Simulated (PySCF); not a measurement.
The aim was a calculation of CH₆OSiZn, singlet, geometry from GFN2-xTB (such geometries of metal compounds can be far from the true shape) with PBE0/6-31G (PySCF).

Input for PySCF:
```python
from pyscf import gto, scf, dft

mol = gto.M(
    atom='''
Zn   -0.47397957    0.37287745    0.57563987
C    -1.60216853    1.26041827    1.94580557
H    -1.88637348    0.56240259    2.72350905
H    -2.50816827    1.65566543    1.50335194
H    -1.07093413    2.08159555    2.41086357
O     0.52148752   -0.41025172   -0.63333745
Si    1.43214105   -1.12665847   -1.73931018
H     0.55351751   -1.91175758   -2.61619031
H     2.39105178   -1.99787306   -1.04738963
H     2.13143000   -0.08363357   -2.50113214
''',
    basis='6-31g',
    verbose=3,
)

mf = dft.RKS(mol)
mf.xc = '0.25*HF + 0.75*PBE + PBE'
mf.kernel()
```

Output, abridged:

```
converged SCF energy = -2293.77431211085
```

Question: Diagnose this run.

Answer: The text has no comma between exchange and correlation. The run ends without an error, but with the wrong result: -2293.77431 Eh against -2184.94548 Eh for the correct input (-108.83 Eh). Signs: functional in use 0.25*HF + 0.75*PBE + PBE in place of pbe0. Mend: '0.25*HF + 0.75*PBE, PBE'.
```diff
 mf = dft.RKS(mol)
-mf.xc = '0.25*HF + 0.75*PBE + PBE'
+mf.xc = 'pbe0'
 mf.kernel()
```
